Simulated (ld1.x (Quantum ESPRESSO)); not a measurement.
**lithium (Li): PAW pseudisation with PBEsol, non-relativistic reference atom.**

ld1.x (Quantum ESPRESSO) 7.5 was run on this input:

```
&input
   title='Li', zed=3., rel=0, dft='PBESOL', iswitch=3,
   config='[He] 2s0.75 2p0.25',
   nld=2, rlderiv=4.60, eminld=-6.0, emaxld=5.0, deld=0.02
 /
 &inputp
   pseudotype=3, lpaw=.true., tm=.true., lloc=-1, rcloc=1.85,
   nlcc=.false.,
   which_augfun='BESSEL', rmatch_augfun=0.80,
   file_pseudopw='Li.UPF', file_wfcaegen='ae.wfc', file_wfcncgen='nc.wfc', file_beta='beta', file_chi='chi', file_wfcusgen='us.wfc'
 /
4
1S  1  0   2.00   0.00  1.05  1.35  0.0
2S  2  0   0.75   0.00  1.05  1.35  0.0
2P  2  1   0.25   0.00  4.05  4.25  0.0
2P  2  1   0.00   0.30  4.05  4.25  0.0
 &test
   configts(1)='1s2 2s0.75 2p0.25'
 /
```

Command:

```bash
ld1.x < Li.in > Li.out
```

Output (shortened: banner, matrices, multipoles, cross overlaps and the repeated all-electron block are left out):

```
Program LD1 v.7.5
     --------------------------- All-electron run ----------------------------

     Li

     atomic number is  3.00
     dft =PBESOL   lsd =0 sic =0 latt =0  beta=0.20 tr2=1.0E-14
     Exchange-correlation= PBESOL
                           (   1   4  10   8   0   0   0)
     mesh =1017 r(mesh) =  99.62247 a.u. xmin = -7.00 dx = 0.01250
     1 Ry =  13.60569312 eV

     n l     nl                  e(Ry)          e(Ha)          e(eV)
     1 0     1S 1( 2.00)        -3.8049        -1.9024       -51.7680
     2 0     2S 1( 0.75)        -0.2174        -0.1087        -2.9584
     2 1     2P 1( 0.25)        -0.0877        -0.0439        -1.1935

     final scf error:  2.8E-15 reached in  23 iterations

     Etot =     -14.741689 Ry,      -7.370844 Ha,    -200.570892 eV

     Ekin =      14.622961 Ry,       7.311480 Ha,     198.955518 eV
     Encl =     -33.898434 Ry,     -16.949217 Ha,    -461.211696 eV
     Eh   =       7.944852 Ry,       3.972426 Ha,     108.095214 eV
     Exc  =      -3.411067 Ry,      -1.705533 Ha,     -46.409927 eV

     normalization and overlap integrals

     s(1S/1S) =  1.000000  <r> =   0.5837  <r2> =    0.4680  r(max) =   0.3638
     s(2S/2S) =  1.000000  <r> =   3.9422  <r2> =   18.4869  r(max) =   3.1626
     s(2P/2P) =  1.000000  <r> =   5.0497  <r2> =   31.4697  r(max) =   3.9606

     ------------------------ End of All-electron run ------------------------

     --------------------- Generating PAW atomic setup --------------------

      Generating local potential from pseudized AE potential:
      Matching radius rcloc =   1.8500

      Local pseudo, rcloc= 1.871 Estimated cut-off energy=    17.22 Ry

      Computing core charge for PAW:
      Integrated core pseudo-charge :   0.00
      Wfc-us  1S rcutus= 1.352  Estimated cut-off energy=    28.71 Ry
      Wfc-us  2S rcutus= 1.352  Estimated cut-off energy=    62.61 Ry
      Wfc-us  2P rcutus= 4.269  Estimated cut-off energy=     4.14 Ry
      Wfc-us  2P rcutus= 4.269  Estimated cut-off energy=     6.45 Ry

     Required augmentation: BESSEL   radius:    0.800000
     Suggested rho cutoff for augmentation:  83.11 Ry

     Estimated PAW energy =  -14.741689 Ryd

     ------------------- End of pseudopotential generation -------------------

     Computing logarithmic derivative in   4.57294
     Computing logarithmic derivative in   4.57294
     Computing the partial wave expansion
     R is outside the sphere for l=    0 j= 0.00
     R is outside the sphere for l=    0 j= 0.00
     R is outside the sphere for l=    1 j= 0.00
     R is outside the sphere for l=    1 j= 0.00

     ---------------------- Testing the pseudopotential ----------------------

     Li

     atomic number is  3.00   valence charge is  3.00
     dft = SLA  PW   PSX  PSC   lsd =0 sic =0 latt =0  beta=0.20 tr2=1.0E-14
     mesh =1017 r(mesh) =  99.62247 xmin = -7.00 dx = 0.01250

     n l     nl             e AE (Ry)        e PS (Ry)    De AE-PS (Ry)
     1 0     1S   1( 2.00)       -3.80488       -3.80488        0.00000
     2 0     2S   1( 0.75)       -0.21744       -0.21744        0.00000
     2 1     2P   1( 0.25)       -0.08772       -0.08772        0.00000

     eps = 5.9E-17  iter =  1

     Etot =     -14.741689 Ry,      -7.370844 Ha,    -200.570892 eV
     Etotps =   -14.741689 Ry,      -7.370844 Ha,    -200.570891 eV

     Ekin =      14.622972 Ry,       7.311486 Ha,     198.955675 eV
     Encl =     -33.898446 Ry,     -16.949223 Ha,    -461.211853 eV
     Ehrt =       7.944852 Ry,       3.972426 Ha,     108.095214 eV
     Ecxc =      -3.411067 Ry,      -1.705533 Ha,     -46.409927 eV

     ---------------------- End of pseudopotential test ----------------------
```

The ghost test of this file was not conclusive. Its overlap operator is not positive definite in a basis up to 400 Ry (lowest eigenvalue p -3.57), so the file is unfit for use: the generalised eigenproblem breaks down once the basis is large enough, and its test numbers describe a broken file.

Generation and configuration tests took about 2.7 s on one core of a shared server CPU.

Transferability test of the new file with ld1.x, input:

```
&input
   title='Li', zed=3., rel=0, dft='PBESOL', iswitch=2,
   config='[He] 2s0.75 2p0.25'
 /
 &test
   file_pseudo='Li.UPF', nconf=6,
   configts(1)='1s2 2s0.75 2p0.25',
   configts(2)='1s2 2s1 2p0',
   configts(3)='1s2 2s0 2p0',
   configts(4)='1s2 2s0.5 2p0',
   configts(5)='1s1 2s1 2p0',
   configts(6)='1s2 2s0 2p1'
 /
```

```bash
ld1.x < Li.test.in > Li.test.out
```

Pseudopotential blocks of its output, shortened (energy terms left out; the distinct warnings before each block abridged to one line each):

```
     ---------------------- Testing the pseudopotential ----------------------

     n l     nl             e AE (Ry)        e PS (Ry)    De AE-PS (Ry)
     1 0     1S   1( 2.00)       -3.80488       -3.80488        0.00000
     2 0     2S   1( 0.75)       -0.21744       -0.21744        0.00000
     2 1     2P   1( 0.25)       -0.08772       -0.08772        0.00000

     eps = 8.6E-17  iter =  1

     Etot =     -14.741689 Ry,      -7.370844 Ha,    -200.570891 eV
     Etotps =   -14.741689 Ry,      -7.370844 Ha,    -200.570891 eV

     ---------------------- End of pseudopotential test ----------------------

          BEWARE! Errors in PS-KS equations
     Warning: n=1, l=0 expected 0 nodes, found 1
     Warning: n=2, l=0 expected 1 nodes, found 2
     Warning: n=2, l=1 expected 0 nodes, found 2
     ---------------------- Testing the pseudopotential ----------------------

     n l     nl             e AE (Ry)        e PS (Ry)    De AE-PS (Ry)
     1 0     1S   1( 2.00)       -3.77550       -3.77463       -0.00088
     2 0     2S   1( 1.00)       -0.20739       -0.20733       -0.00006
     2 1     2P   1( 0.00)       -0.07760       -0.07760        0.00000

     eps = 7.8E-31  iter = 30

     Etot =     -14.774125 Ry,      -7.387062 Ha,    -201.012207 eV
     Etotps =    -7.756589 Ry,      -3.878295 Ha,    -105.533771 eV
     dEtot_ae =      -0.032436 Ry
     dEtot_ps =       6.985100 Ry,   Delta E=      -7.017536 Ry

     ---------------------- End of pseudopotential test ----------------------

          Warning: convergence not achieved
     ---------------------- Testing the pseudopotential ----------------------

     n l     nl             e AE (Ry)        e PS (Ry)    De AE-PS (Ry)
     1 0     1S   1( 2.00)       -4.39810       -4.32840       -0.06970  !
     2 0     2S   1( 0.00)       -0.49149       -0.49136       -0.00013
     2 1     2P   1( 0.00)       -0.34236       -0.34190       -0.00046

     eps = 2.2E+01  iter =201

     Etot =     -14.392928 Ry,      -7.196464 Ha,    -195.825759 eV
     Etotps =    -8.656795 Ry,      -4.328398 Ha,    -117.781700 eV
     dEtot_ae =       0.348761 Ry
     dEtot_ps =       6.084893 Ry,   Delta E=      -5.736133 Ry

     ---------------------- End of pseudopotential test ----------------------

          BEWARE! Errors in PS-KS equations
     ---------------------- Testing the pseudopotential ----------------------

     n l     nl             e AE (Ry)        e PS (Ry)    De AE-PS (Ry)
     1 0     1S   1( 2.00)       -4.06006       -4.04844       -0.01162  !
     2 0     2S   1( 0.50)       -0.38569       -0.38750        0.00181
     2 1     2P   1( 0.00)       -0.24022       -0.24022        0.00000

     eps = 3.6E-15  iter = 39

     Etot =     -14.626173 Ry,      -7.313087 Ha,    -198.999225 eV
     Etotps =    -8.290628 Ry,      -4.145314 Ha,    -112.799735 eV
     dEtot_ae =       0.115515 Ry
     dEtot_ps =       6.451061 Ry,   Delta E=      -6.335546 Ry

     ---------------------- End of pseudopotential test ----------------------
```

The test run then stopped with an error in new_paw_hamiltonian: “negative rho”.
